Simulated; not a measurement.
Calculated with an electronic-structure code (gas phase, PBE0-D4/def2-TZVP geometries, no zero-point term in ΔE). CCSD(T)/CBS adds triple-zeta CCSD(T) − MP2 to the extrapolated MP2 energy (def2 sets, frozen cores). Functionals use def2-TZVPP. Scalar relativity is left out up to krypton.

Reaction (ligand exchange at a B–C bond): `BC([SiH3])C#C` + `C[NH][ZnH]` → `B[N](C)[ZnH]` + `C#CC[SiH3]`

```
         level  ΔE (eV)
       ωB97M-V    -1.49
MP2/def2-TZVPP    -1.51
```

**Question.** What does CCSD(T)/CBS give? (An estimate is asked.)

**Answer.** Computed: -1.48 eV. The listed levels differ from it by -0.01, -0.03 eV.

Largest T1 diagnostic among the species: 0.016.

CCSD(T)/CBS has its own doubt, a few kJ/mol, so smaller differences from it don't rank the levels.

Wall times of runs on species here: PBE0-D4/def2-TZVP vibrational analysis (2 runs), 59 s to 1.9 min each. They ran on 2 threads of AMD EPYC 9R14 or Intel Xeon Platinum 8581C. Shared hosts; development build.
